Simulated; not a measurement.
Relaxation of C5H11Si (intended: SMILES C=[C][Si](C)(C)C; flat 2D drawing taken as the geometry). Method: PBE/def2-TZVP, unrestricted as run.

Input:
```yaml
crystal:
  periodic: [false, false, false]
  atoms:
    - { symbol: C, position_ang: [2.7386, -0.6548, 0.0] }
    - { symbol: C, position_ang: [1.0895, -1.3039, 0.0] }
    - { symbol: Si, position_ang: [-0.2972, -0.2004, 0.0] }
    - { symbol: C, position_ang: [-1.684, 0.9032, 0.0] }
    - { symbol: C, position_ang: [-1.4008, -1.5871, 0.0] }
    - { symbol: C, position_ang: [0.8064, 1.1864, 0.0] }
    - { symbol: H, position_ang: [3.5887, -1.3312, 0.0] }
    - { symbol: H, position_ang: [2.9, 0.4233, 0.0] }
    - { symbol: H, position_ang: [-2.5337, 1.5795, 0.0] }
    - { symbol: H, position_ang: [-2.4582, 0.1428, 0.0] }
    - { symbol: H, position_ang: [-1.1168, 1.8283, 0.0] }
    - { symbol: H, position_ang: [-2.0768, -2.4365, 0.0] }
    - { symbol: H, position_ang: [-2.3265, -1.0195, 0.0] }
    - { symbol: H, position_ang: [-0.5509, -2.2634, 0.0] }
    - { symbol: H, position_ang: [1.4825, 2.0359, 0.0] }
    - { symbol: H, position_ang: [0.045, 1.9616, 0.0] }
    - { symbol: H, position_ang: [1.7944, 0.7359, 0.0] }
basis:
  gaussian: { orbitals: def2-TZVP }
hamiltonian:
  xc: pbe
magnetization:
  spin_polarized: true
  initial_magnetization: 1
relax:
  f_tol: 0.004
  max_steps: 150
  escape_saddle: false
```

Output:

```
[...]
integrals: 0.20 GiB planned
1636 factors; their error is unknown
mean field: 1.64 GiB planned
mean field evaluation 1248: about -13229.1043 eV, gradient 4.0e-1 eV
mean field -13229.10474088 eV, -486.1606322181 hartree, gradient 2.2e-5 eV, S^2 0.753754; 0 other end points of the search recorded, 0 dependent functions left out
the calculation of the forces begins
reference -13229.10479693 eV, -486.1606342779 hartree; 28, 27 occupied and 230, 231 virtual orbitals, 1636 factors
relax step 147: F+E_penalty+E_count = -13229.10474088 eV  Δ(F+E_penalty+E_count) = -1.316e-4 eV  max|allowed force component| = 2.535e-2 eV/Å  Δτ_max = 0.0061 Å  (41 SCF iters, accepted)
these checks for a lower state are left out or cut short: starts, cluster_reference, orbital_swaps, neighbouring_geometries, increment
integrals: 0.20 GiB planned
1636 factors; their error is unknown
mean field: 1.64 GiB planned
mean field -13229.10480810 eV, -486.1606346885 hartree, gradient 2.2e-5 eV, S^2 0.753755; 0 other end points of the search recorded, 0 dependent functions left out
the calculation of the forces begins
reference -13229.10486417 eV, -486.1606367488 hartree; 28, 27 occupied and 230, 231 virtual orbitals, 1636 factors
relax step 148: F+E_penalty+E_count = -13229.10480810 eV  Δ(F+E_penalty+E_count) = -6.722e-5 eV  max|allowed force component| = 1.349e-2 eV/Å  Δτ_max = 0.0136 Å  (39 SCF iters, accepted)
these checks for a lower state are left out or cut short: starts, cluster_reference, orbital_swaps, neighbouring_geometries, increment
integrals: 0.20 GiB planned
1636 factors; their error is unknown
mean field: 1.64 GiB planned
mean field -13229.10485711 eV, -486.1606364895 hartree, gradient 2.1e-5 eV, S^2 0.753757; 0 other end points of the search recorded, 0 dependent functions left out
the calculation of the forces begins
reference -13229.10491323 eV, -486.1606385518 hartree; 28, 27 occupied and 230, 231 virtual orbitals, 1636 factors
relax step 149: F+E_penalty+E_count = -13229.10485711 eV  Δ(F+E_penalty+E_count) = -4.901e-5 eV  max|allowed force component| = 1.973e-2 eV/Å  Δτ_max = 0.0261 Å  (40 SCF iters, accepted)
these checks for a lower state are left out or cut short: starts, cluster_reference, orbital_swaps, neighbouring_geometries, increment
integrals: 0.20 GiB planned
1636 factors; their error is unknown
mean field: 1.64 GiB planned
mean field -13229.10490164 eV, -486.1606381258 hartree, gradient 1.8e-5 eV, S^2 0.753761; 0 other end points of the search recorded, 0 dependent functions left out
the calculation of the forces begins
reference -13229.10495784 eV, -486.1606401912 hartree; 28, 27 occupied and 230, 231 virtual orbitals, 1636 factors
relax step 150: F+E_penalty+E_count = -13229.10490164 eV  Δ(F+E_penalty+E_count) = -4.453e-5 eV  max|allowed force component| = 2.883e-2 eV/Å  Δτ_max = 0.0376 Å  (39 SCF iters, accepted)
Unfinished report: …
this run last wrote the structure of step 150 to last_step.txt
Error: geometry relaxation did not converge after 150 steps: max|allowed force component| = 2.88e-2 eV/Å (threshold 4.0e-3). Raise `relax.max_steps` over both its present limit and 150, loosen `relax.f_tol`, or start from a geometry closer to equilibrium. Where this run's directory can be resumed (`checkpoint.write`), a resume goes on for up to `relax.max_steps` more
```

Convergence was not reached. Cause: geometry relaxation did not converge after 150 steps: max|allowed force component| = 2.88e-2 eV/Å (threshold 4.0e-3). Raise `relax.max_steps` over both its present limit and 150, loosen `relax.f_tol`, or start from a geometry closer to equilibrium. More steps would not give the intended radical, though: from the flat start the molecule has broken up. One methyl group has left the silicon, and a hydrogen has moved from another methyl to the vinyl radical carbon. The energies above belong to a methyl radical beside CH2=CH–Si(CH3)=CH2, not to C=[C][Si](C)(C)C. Start again from a three-dimensional geometry.
